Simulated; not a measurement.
Input (RI-MP2/def2-TZVPP):
A basis named .json is the Basis Set Exchange file of that set.

Input:
```yaml
crystal:
  periodic: [false, false, false]
  atoms:
    - {symbol: Cu, position_ang: [-0.34363524, -0.13852505, -0.26355625]}
    - {symbol: O, position_ang: [1.11958749, 0.34008522, 0.84044434]}
    - {symbol: H, position_ang: [1.00872216, 1.29654475, 0.91957655]}
basis:
  gaussian:
    orbitals: def2-TZVPP
    fitting: {mean_field: def2-universal-jkfit, correlation: def2-TZVPP-RIFIT.json}
total_charge: -1
magnetization: {spin_polarized: true, initial_magnetization: 1}
correlation: {method: mp2, electrons: outside_noble_gas}
```

Output:

```
Functional definition: HF
integrals: 0.04 GiB planned
359 factors; integrals over basis functions are off by at most 8.8e-1 eV
322 factors; integrals over basis functions are off by at most 1.7e2 eV
mean field: 0.22 GiB planned
mean field evaluation 1: about -46648.8167 eV, gradient 2.9e1 eV
mean field evaluation 2: about -46648.7749 eV, gradient 3.8e1 eV
mean field evaluation 4: about -46650.9574 eV, gradient 1.9e0 eV
mean field evaluation 8: about -46651.0609 eV, gradient 3.3e-1 eV
mean field evaluation 16: about -46650.7595 eV, gradient 4.9e0 eV
mean field evaluation 32: about -46651.4738 eV, gradient 3.5e-3 eV
mean field evaluation 64: about -46651.4511 eV, gradient 3.7e0 eV
mean field evaluation 96: about -46650.5991 eV, gradient 7.2e0 eV
mean field evaluation 128: about -46651.4738 eV, gradient 2.4e-6 eV
mean field -46651.47380454 eV, -1714.4100408122 hartree, gradient 2.4e-6 eV, S^2 0.781392; 11 other end points of the search recorded, 0 dependent functions left out
10 core orbitals not correlated
reference -46651.47380454 eV, -1714.4100408122 hartree; 10, 9 occupied and 89, 90 virtual orbitals, 322 factors
second order -18.38840355 eV of doubles, -0.00000000 eV of singles
Total energy: -46669.86220809 eV, -1715.0858021785 hartree
```

The spin state was set by rule; other spins were not relaxed.
